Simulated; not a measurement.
Reactions of C₂H₉BSi₂, SMILES `BC(=C)[SiH2][SiH3]`.

Computed with an electronic-structure code on PBE0-D4/def2-TZVP structures; ΔE is electronic, products minus reactants. CCSD(T)/CBS adds triple-zeta CCSD(T) − MP2 to the extrapolated MP2 energy (def2 sets, frozen cores). This one scheme is used for every species, atoms too. Open shells (•) are unrestricted, without spin–orbit coupling. Spin–orbit coupling would lower the free atoms: a little for B, C, Si. Elements past krypton have def2 core potentials. Bonds to Sn are less sure, by a few kJ/mol each and by 10 to 20 or more in all where they break to atoms, as the def2 sets lack core-valence functions. One conformer a species, not always the lowest.

**Question.** Order these by ΔE at CCSD(T)/CBS, lowest first. (Best estimate.)
A. `BC(=C)[SiH2][SiH3]` + `[CH3][SnH3]` → `[BH2][SnH2][CH3]` + `C=C[SiH2][SiH3]`
B. `BC(=C)[SiH2][SiH3]` + CH₃SH → `BC(=C)SC` + `[SiH3][SiH3]`
C. `BC(=C)[SiH2][SiH3]` + `O[SiH2]S` → `[SiH3][SiH2]O[SiH2]S` + `BC=C`
D. `BC(=C)[SiH2][SiH3]` + NH₃ → `C=C(N)[SiH2][SiH3]` + BH₃
E. `BC(=C)[SiH2][SiH3]` → B• + 2 C• + 9 H• + 2 Si•
F. `BC(=C)[SiH2][SiH3]` + `NCS` → `BNCS` + `C=C[SiH2][SiH3]`
G. `BC(=C)[SiH2][SiH3]` + `CC` → `CC[SiH2][SiH3]` + `BC=C`

**Answer.** F (-1.39 eV), C (-1.01 eV), G (+0.10 eV), B (+0.28 eV), A (+0.37 eV), D (+0.83 eV), E (+50.23 eV).

Largest T1 diagnostic: 0.014, for B•.

Wall times of runs on species here (4 to 14 atoms): PBE0-D4/def2-TZVP relaxation (17 runs), 2 to 73 s each; PBE0-D4/def2-TZVP vibrational analysis (14 runs), 3.5 s to 3.7 min each. They ran on 2 to 4 threads of various AMD EPYC, Arm Neoverse and Intel Xeon processors (where recorded). Some hosts were shared, and the program was a development build.
